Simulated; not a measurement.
Values are calculated unless marked as measured or tabulated.
All-electron atom: the neodymium ion Nd2+ in [Kr] 4d10 4f4 5s1.75 5p6 6s0.25 (fractional occupations, a model configuration). Level of theory: scalar-relativistic Kohn-Sham, BLYP, spin-polarised, spherical densities, finite nucleus; open shells are filled with parallel spins first (spin-orbit coupling, left out, can overturn this in heavy ions); Fermi nuclear charge, rms radius 4.9123 fm (a radial shooting solver on a logarithmic mesh with Libxc functionals).

Normalised radial functions P(r) = r R(r), r in bohr:

| r | 5p up |
|---|---|
| 0.001134 | 0.0010 |
| 0.001525 | 0.0016 |
| 0.002067 | 0.0027 |
| 0.002801 | 0.0045 |
| 0.003796 | 0.0076 |
| 0.005104 | 0.0126 |
| 0.006917 | 0.0210 |
| 0.009374 | 0.0343 |
| 0.0127 | 0.0548 |
| 0.01708 | 0.0837 |
| 0.02315 | 0.1228 |
| 0.03137 | 0.1673 |
| 0.04252 | 0.2034 |
| 0.05717 | 0.2048 |
| 0.07748 | 0.1377 |
| 0.105 | -0.0152 |
| 0.1423 | -0.2076 |
| 0.1913 | -0.3050 |
| 0.2593 | -0.1683 |
| 0.3514 | 0.1841 |
| 0.4763 | 0.4516 |
| 0.6403 | 0.3037 |
| 0.8678 | -0.2374 |
| 1.176 | -0.7550 |
| 1.594 | -0.8806 |
| 2.143 | -0.6384 |
| 2.904 | -0.2988 |
| 3.936 | -0.0857 |
| 5.335 | -0.0131 |
| 7.172 | -0.0009 |
| 9.72 | 0.0000 |

5p up: eigenvalue -36.560 eV, 3 radial nodes at r = 0.102, 0.303, 0.770 bohr, <r> = 1.70 bohr, 90 % of the charge inside 2.48 bohr.

Cost: the run behind this took 0.33 s of wall time on one thread of Intel Xeon Platinum 8488C. The host was shared with other jobs, which can slow a run.
